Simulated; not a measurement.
Ligand exchange: Si(CH3)2F2 + SiH3(GeH3) → Si(CH3)(SiH3)F2 + GeH3(CH3)

Gas-phase species: Si(CH3)2F2 (difluorodimethylsilane), singlet; SiH3(GeH3), singlet; Si(CH3)(SiH3)F2, singlet; GeH3(CH3) (methyl germane), singlet. The partners trade CH3 for SiH3: Si–CH3 and Ge–SiH3 bonds give way to Si–SiH3 and Ge–CH3.

Shapes, held fixed at every level: PBE0-D4/def2-TZVP. Programs: an electronic-structure code. The zero-point and thermal change to 298 K, harmonic and unscaled (PBE0-D4/def2-TZVP), is +0.5 kJ/mol.

```
                level                   kind  ΔH(298 K) (kJ/mol)  less CCSD(T)/def2-TZVPP
    PBE-D4/def2-TZVPP                    GGA               +51.6                     -2.8
 r2SCAN-D4/def2-TZVPP               meta-GGA               +58.2                     +3.8
   PBE0-D4/def2-TZVPP          global hybrid               +55.0                     +0.6
r2SCAN0-D4/def2-TZVPP          global hybrid               +60.1                     +5.7
         MP2/def2-SVP    perturbation theory               +57.6                     +3.2
       MP2/def2-TZVPP    perturbation theory               +55.7                     +1.3
        CCSD/def2-SVP  coupled cluster or CI               +56.6                     +2.2
   CCSD(T)/def2-TZVPP  coupled cluster or CI               +54.4                      0.0
```

The highest level, CCSD(T)/def2-TZVPP, gives ΔH(298 K) = +54.4 kJ/mol; the levels span +51.6 to +60.1. The column of differences is taken from that level and isn't an error. No measured value is set beside it here. Relativity is left out for Ge. Outer-core shells of Ge are correlated, in sets that cover them unevenly.

Time and hardware: 28 timed runs behind this (inputs of 8 to 11 atoms) needed 0.8 s to 2.8 min of wall time each (median 4.3 s), on 2 to 4 threads of Arm Neoverse V1 or Arm Neoverse V2 (where recorded). Among them: PBE-D4/def2-TZVPP single point (4 runs), 0.8 to 2.6 s each; PBE0-D4/def2-TZVP vibrational analysis (4 runs), 26 s to 2.3 min each. This isn't a like-for-like benchmark. Some hosts were shared, and the program was a development build.
